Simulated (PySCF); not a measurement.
Working out the ionisation energy of Rn

Rn [Rn] (1S) → Rn⁺ [Xe] 4f14 5d10 6s2 6p5 (2P). Computed with PySCF 2.14 in def2-TZVPPD with the def2 core potential (60 electrons), with scalar relativity through the core potential. Frozen: nothing. Energies in hartree (1 hartree = 27.21139 eV):

| part | Rn (lower) | Rn⁺ (upper) |
| --- | --- | --- |
| UHF | -287.543012 | -287.147572 |
| CCSD correlation | -0.593570 | -0.566736 |
| (T) | -0.012164 | -0.010309 |

Problem. What does Hartree-Fock give?

Solution. (-287.147572) − (-287.543012) = 0.395440 hartree = 10.760 eV.

Problem. What do CCSD and CCSD(T) give?

Solution. The CCSD correlation energies differ by 0.026834 hartree = 0.730 eV and the triples by 0.001855 hartree = 0.050 eV, so CCSD gives 11.490 eV and CCSD(T) 11.540 eV.

Reference: 10.748 eV (measured; NIST Atomic Spectra Database, ionization energies), between the lowest levels; spin-orbit coupling is absent from the calculation.

What remains against the reference includes basis incompleteness and higher excitations.
